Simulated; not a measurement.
Calculated with an electronic-structure code (gas phase, PBE0-D4/def2-TZVP geometries, no zero-point term in ΔE). CCSD(T)/CBS adds triple-zeta CCSD(T) − MP2 to the extrapolated MP2 energy (def2 sets, frozen cores). This one scheme is used for every species. DFT in def2-TZVPP. One conformer a species, not always the lowest.

Reaction (ligand exchange at the Si–F bond): `C=C[Si](N)(O)F` + HCl → `C=C[Si](N)(O)Cl` + H–F

```
             level  ΔE (kJ/mol)
            PBE-D4         41.8
         r2SCAN-D4         51.3
           ωB97X-V         51.5
     HF/def2-TZVPP         66.1
SCS-MP2/def2-TZVPP         51.6
CCSD(T)/def2-TZVPP         52.5
     HF/def2-QZVPP         68.0
    MP2/def2-QZVPP         43.1
```

Q: What does CCSD(T)/CBS give? (Best estimate.)

A: Computed: +48.2 kJ/mol. The listed levels differ from it by -6.4, 3.1, 3.3, 17.9, 3.4, 4.3, 19.8, -5.1 kJ/mol.

Largest T1 diagnostic among the species: 0.011.

The D4 term adds −7.3 kJ/mol with B3LYP and −4.0 kJ/mol with PBE0; it sums over pairs of atoms, weighted by their polarisabilities, and B3LYP, whose exchange is more repulsive, gets the larger term. In def2-TZVPP, CCSD(T) changes the Hartree–Fock value by −13.7 kJ/mol (the triples alone add −3.2 kJ/mol) and MP2 changes it by −21.3 kJ/mol.

B3LYP here is the variant with VWN-RPA as its local correlation; programs differ in this.

CCSD(T)/CBS has its own doubt, a few kJ/mol and more with outer-core shells, so smaller differences from it don't rank the levels.

Wall times of runs on species here (2 to 12 atoms): CCSD(T)/def2-QZVPP single point (2 runs), 0.75 to 0.95 s each on 2 threads; MP2/def2-QZVPP single point (2 runs), 4.1 to 34 s each on 2 to 4 threads, plus one NVIDIA H100 GPU for one of the runs. The processor was AMD EPYC 7R13 (where recorded). Some hosts and some GPUs were shared, and the program was a development build.
